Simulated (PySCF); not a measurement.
Gas-phase reaction: HBr + 3 CH2F2 → CF3Br + CH3CF3 + 4 H

Computed with PySCF and rigid-rotor harmonic-oscillator thermochemistry at 1 bar. † marks an energy on the PBE0/def2-TZVP geometry and frequencies. Open shells (unrestricted): H (multiplicity 2); the rest are closed-shell singlets. Br: all electrons, no relativistic terms.

ωB97X-V/def2-TZVP† gives ΔH°(298 K) = 832 kJ.

Task: What do M06-2X/def2-TZVP†, PBE/def2-TZVP†, r2SCAN/def2-TZVP† give?

Result: M06-2X/def2-TZVP†: 835 kJ; PBE/def2-TZVP†: 807 kJ; r2SCAN/def2-TZVP†: 810 kJ. For scale, ΔH°(298 K) is 832 kJ at this level, 832 kJ at ωB97M-V/def2-TZVP†, and runs from 633 to 1059 kJ over the 20 levels computed.
